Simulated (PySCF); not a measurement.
A species of formula C7H11NOSi has this rotational fingerprint, computed with PBE0/pcSseg-1 in PySCF (dipole) on a GFN2-xTB geometry, gas phase:

* Rotational constants: A = 1850, B = 909.2, C = 843.6 MHz
* Dipole components: |μa| = 3.14 D, |μb| = 0.37 D, |μc| = 1.74 D
* Inertial defect: -229.97 u·Å²
* κ: -0.87

**Question.** Which candidate fits, each taken in the one conformer that was computed?
A. `[CH2:1]=[CH:2][CH:3]([CH:4]=[CH2:5])[C@@H:6]([C:7]#[N:8])[O:9][SiH3:10]` with C1–C2–C3–C4 125°, C2–C3–C4–C5 -125°, C2–C3–C6–C7 -60°, C3–C6–O9–Si10 71°
B. `[CH2:1]=[C:2]([C:3]#[C:4][SiH2:5][CH3:6])[NH:7][C:8]([CH3:9])=[O:10]` with C1–C2–N7–C8 0°, C2–N7–C8–C9 180°
C. `[CH2:1]=[CH:2][C@@:3]1([C:4]#[N:5])[CH2:6][CH2:7][SiH2:8][O:9][CH2:10]1` with C1–C2–C3–C4 121°, C2–C3–C6–C7 59°, C3–C6–C7–Si8 55°, C6–C7–Si8–O9 -36°, C7–Si8–O9–C10 33°
D. `[CH2:1]=[CH:2][c:3]1[cH:4][n:5][c:6]([CH2:7][CH2:8][SiH3:9])[o:10]1` with C1–C2–C3–C4 178°, N5–C6–C7–C8 -118°, C6–C7–C8–Si9 -58°

**Answer.** C. It is C=C[C@@]1(C#N)CC[SiH2]OC1, an asymmetric top, point group C1. The candidates at the same level (rigid rotor, commonest isotopes):

```json
{"SMILES": "C=C[C@@]1(C#N)CC[SiH2]OC1", "A (MHz)": "1850", "B (MHz)": "909.2", "C (MHz)": "843.6", "μa (D)": "3.14", "μb (D)": "0.37", "μc (D)": "1.74", "Δ (u·Å²)": "-229.97", "point group": "C1", "rotor": "asymmetric top"}
{"SMILES": "C=Cc1cnc(CC[SiH3])o1", "A (MHz)": "1613", "B (MHz)": "938.9", "C (MHz)": "624.8", "μa (D)": "0.16", "μb (D)": "0.70", "μc (D)": "0.22", "Δ (u·Å²)": "-42.65", "point group": "C1", "rotor": "asymmetric top"}
{"SMILES": "C=C(C#C[SiH2]C)NC(C)=O", "A (MHz)": "3087", "B (MHz)": "375.8", "C (MHz)": "337.7", "μa (D)": "2.16", "μb (D)": "2.51", "μc (D)": "0.00", "Δ (u·Å²)": "-12.15", "point group": "Cs", "rotor": "near-prolate asymmetric top"}
{"SMILES": "C=CC(C=C)[C@@H](C#N)O[SiH3]", "A (MHz)": "1233", "B (MHz)": "838.5", "C (MHz)": "722.8", "μa (D)": "0.70", "μb (D)": "3.59", "μc (D)": "2.01", "Δ (u·Å²)": "-313.53", "point group": "C1", "rotor": "asymmetric top"}
```

`C=CC(C=C)[C@@H](C#N)O[SiH3]` has A 33 % too low; `C=C(C#C[SiH2]C)NC(C)=O` has A 67 % too high; `C=Cc1cnc(CC[SiH3])o1` has C 26 % too low. No structure here is proved a minimum.

Run times: 4 timed runs behind this (PBE0/pcSseg-1 NMR shielding; inputs of 21 atoms) took 40 s to 4 min of wall time each, on one thread of Arm Neoverse V2 or Intel Xeon at 2.5 GHz. The hosts were shared, so the times are rough.
